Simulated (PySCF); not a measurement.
Computed structure and properties of Lu(NC)3

System: Lu(NC)3 (singlet in the valence; each metal's 4f electrons, 14 of them, lie in its core potential, out of spins and levels); start: template (D3h). Method: PySCF 2.14.0, RKS PBE0, Lu lcecp-1-SVP with ECP60, N def2-SVP, C def2-SVP; non-relativistic Hamiltonian with scalar-relativistic core potentials where named; density fitting; no spin-orbit coupling.

Input of the relaxation:

```python
mol = gto.M(atom='''
Lu     0.00000     0.00000    -0.00000
N      2.27382    -0.00002    -0.00000
C      3.45381    -0.00002    -0.00000
N     -1.13690     1.96919    -0.00000
C     -1.72689     2.99110    -0.00000
N     -1.13692    -1.96918     0.00000
C     -1.72693    -2.99108     0.00000''',
    basis={'Lu': 'lcecp-1-SVP', 'N': 'def2-SVP', 'C': 'def2-SVP'},
    ecp={'Lu': 'lcecp-1-SVP'},
    charge=0, spin=0)
mf = dft.RKS(mol, xc='PBE0')
mf.grids.atom_grid = (50, 194)  # f atoms: unpruned, at least (60, 302)
mf = mf.density_fit()  # fitting sets: Lu AutoAux, N def2-universal-JKFIT, C def2-universal-JKFIT
mf.conv_tol = 1e-08; mf.max_cycle = 55
mf.kernel(dm0)  # dm0: converged density of the start geometry
# quasi-Newton relaxation in Cartesian coordinates to a largest gradient under 0.00045 Eh/bohr, steps kept in the point group
```

Run from Python with OMP_NUM_THREADS=2; the lines above give its settings. Where DIIS fails, smearing, a level shift and second-order steps follow.
It took 24 s on 2 threads of Arm Neoverse V2, on a shared host, from the converged density of the start.

Course of the relaxation:

```tsv
step	energy above end (eV)	largest force component within the symmetry (eV/Å)
0	0.3877	2.442
1	0.1216	1.208
2	0.0075	0.347
3	0.0001	0.018
4	0.0000	0.003
```

Relaxed geometry (D3h):

```xyz
7

Lu    0.0000    0.0000    0.0000
N     2.1431    0.0000    0.0000
C     3.3298    0.0000    0.0000
N    -1.0715    1.8560    0.0000
C    -1.6649    2.8837    0.0000
N    -1.0716   -1.8559    0.0000
C    -1.6649   -2.8837    0.0000
```

```csv
contact,Å
Lu1–N2 (NC),2.143
Lu1–N4 (NC),2.143
Lu1–N6 (NC),2.143
```

On the finer grid (75, 302):

```yaml
HOMO: -8.86 eV
LUMO: -3.49 eV
Dipole_about_the_centre_of_mass: 0.00 D
Set_of_Mulliken_populations_of_Lu1_outside_the_core_potential: s 2.30, p 6.33, d 1.02, f 0.05
D3_BJ_dispersion_energy_not_in_the_energies: -0.170 eV
```

| atom | Mulliken (e) | Löwdin (e) | spin (e) |
| --- | --- | --- | --- |
| Lu1 | 1.31 | 0.78 | 0.00 |
| N2 | -0.35 | -0.23 | 0.00 |
| C3 | -0.09 | -0.03 | 0.00 |
| N4 | -0.35 | -0.23 | 0.00 |
| C5 | -0.09 | -0.03 | 0.00 |
| N6 | -0.35 | -0.23 | 0.00 |
| C7 | -0.09 | -0.03 | 0.00 |

The 4f levels lie in the core potential and are missing.

On the grid (50, 194), as all that follows. Harmonic modes: a minimum within the noise of the softest modes; lowest 26 cm⁻¹ (negative: unstable), highest 2159 cm⁻¹, zero-point energy 0.543 eV.

Taking off one NC (charge -1, singlet; the rest: singlet) in vacuum, both parts rigid, costs 9.34 eV; the small basis without counterpoise inflates it. Most of it is the attraction of opposite charges; other ways to part are cheaper, and one spin state was tried for the rest.

Rigid scan of NC along the line from its metal:

```tsv
distance to N2 (Å)	energy (eV)
1.84	1.085
1.94	0.415
2.04	0.090
2.14	0.000
2.24	0.068
2.34	0.240
2.54	0.750
2.84	1.642
3.24	2.727
3.74	3.742
```

One start shape was tried, so this needn't be the lowest isomer.

An lcecp potential fixes the number of 4f electrons, so in runs with it no electron can move into or out of that shell.
